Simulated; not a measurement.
Ionisation ladder of thallium, from Tl22+ to Tl43+. Each ion is in the ground configuration listed by NIST, and IE = E(next ion) - E(this ion). Calculated with a radial shooting solver on a logarithmic mesh with Libxc functionals: scalar-relativistic Kohn-Sham, PBEsol, spin-polarised, spherical densities, finite nucleus; open shells are filled with parallel spins first (spin-orbit coupling, left out, can overturn this in heavy ions); Fermi nuclear charge, rms radius 5.4759 fm.

\begin{tabular}{lrrrrrrr}
species & configuration & E (hartree) & IE, Delta-SCF (eV) & <r> HOMO (bohr) & IE, NIST (eV) & kind & error (eV) \\ \hline
Tl22+ & [Kr] 4d10 4f13 & -20039.1853 & 670.82 & 0.434 & 640 & theory & +30.8 \\
Tl23+ & [Kr] 4d10 4f12 & -20014.5331 & 718.55 & 0.428 & 700 & theory & +18.6 \\
Tl24+ & [Kr] 4d10 4f11 & -19988.1268 & 767.40 & 0.421 & 760 & theory & +7.4 \\
Tl25+ & [Kr] 4d10 4f10 & -19959.9255 & 817.33 & 0.415 & 820 & theory & -2.7 \\
Tl26+ & [Kr] 4d10 4f9 & -19929.8894 & 868.30 & 0.410 & 880 & theory & -11.7 \\
Tl27+ & [Kr] 4d10 4f8 & -19897.9798 & 920.30 & 0.404 & 930 & theory & -9.7 \\
Tl28+ & [Kr] 4d10 4f7 & -19864.1593 & 986.47 & 0.397 & 990 & theory & -3.5 \\
Tl29+ & [Kr] 4d10 4f6 & -19827.9071 & 1041.4 & 0.392 & 1060 & theory & -18.6 \\
Tl30+ & [Kr] 4d10 4f5 & -19789.6347 & 1097.4 & 0.387 & 1110 & theory & -12.6 \\
Tl31+ & [Kr] 4d10 4f4 & -19749.3046 & 1154.4 & 0.382 & 1170 & theory & -15.6 \\
Tl32+ & [Kr] 4d10 4f3 & -19706.8799 & 1212.4 & 0.377 & 1230 & theory & -17.6 \\
Tl33+ & [Kr] 4d10 4f2 & -19662.3248 & 1271.3 & 0.373 & 1290 & theory & -18.7 \\
Tl34+ & [Kr] 4d10 4f1 & -19615.6042 & 1331.2 & 0.369 & 1350 & theory & -18.8 \\
Tl35+ & [Kr] 4d10 & -19566.6842 & 1637.6 & 0.387 & 1625 & theory & +12.6 \\
Tl36+ & [Kr] 4d9 & -19506.5052 & 1695.0 & 0.384 & 1681 & theory & +14.0 \\
Tl37+ & [Kr] 4d8 & -19444.2163 & 1752.8 & 0.382 & 1740 & theory & +12.8 \\
Tl38+ & [Kr] 4d7 & -19379.8022 & 1811.0 & 0.379 & 1802 & theory & +9.0 \\
Tl39+ & [Kr] 4d6 & -19313.2498 & 1869.4 & 0.377 & 1862 & theory & +7.4 \\
Tl40+ & [Kr] 4d5 & -19244.5489 & 1943.6 & 0.374 & 1920 & theory & +23.6 \\
Tl41+ & [Kr] 4d4 & -19173.1247 & 2004.2 & 0.371 & 2014 & theory & -9.8 \\
Tl42+ & [Kr] 4d3 & -19099.4722 & 2065.2 & 0.369 & 2075 & theory & -9.8 \\
Tl43+ & [Kr] 4d2 & -19023.5765 & 2126.6 & 0.366 & 2140 & theory & -13.4 \\
\end{tabular}

Reference values: NIST Atomic Spectra Database (exp. = measured, semi-emp. = semi-empirical, theory = theoretical value adopted there). The ionisation energy per charge of the ion left behind rises most, in proportion, at Tl35+ ([Kr] 4d10), from 38.034 to 45.488 eV. Open shells are spherical and high-spin; term and fine-structure splittings are not resolved. Spin-orbit splitting is averaged out at the scalar-relativistic level.

Cost: 23 timed runs behind this took 0.24 to 0.28 s of wall time each (median 0.25 s), on one thread (processor not recorded).
